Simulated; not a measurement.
Coupled-cluster diagnostics for the cluster Re2Te3.

Geometry of the singlet (PBE-D4/def2-SVP):

```xyz
5

Re    0.471   -1.008   -0.068
Re   -0.327    1.042    0.214
Te   -0.401    2.089   -2.042
Te    1.724    0.430    1.750
Te   -1.468   -2.553    0.145
```

In the def2 sets Re, Te take a core potential; there is no spin–orbit coupling. Correlated methods freeze 12 core orbitals; core or outer-core shells of Re, Te are correlated, in sets that lack core-valence functions. No other spin state of charge 0 was run. Another isomer (singlet) lies 0.23 eV lower at PBE0-D4/def2-TZVP; other spin states weren't run for this one.

(1) Estimate the CCSD(T) correlation energy, the shares of MP2 and (T), T1 and the reference's ⟨S²⟩ for: charge 0, singlet, own geometry in def2-SVP; and the rough time on 4 threads of Arm Neoverse V1 on a shared host.

Results:

(1) 
```json
{"state": "charge 0, singlet, own geometry", "basis": "def2-SVP", "correlation (eV)": "-32.463", "MP2 share (%)": "108.1", "(T) share (%)": "7.2", "T1": "0.098", "⟨S²⟩ (pure)": "0.00 (0.00)", "wall time": "6.9 min", "remarks": "flagged by the program, large T1 (0.098), restricted SCF unstable"}
```
Customary marks for T1 are 0.02 (closed shells), 0.045 (open shells) and about 0.05 (3d metals). T1 exceeds 0.02 in 1 of 1 rows and 0.045 in 1; the higher it lies, the less the single-reference result can be trusted.
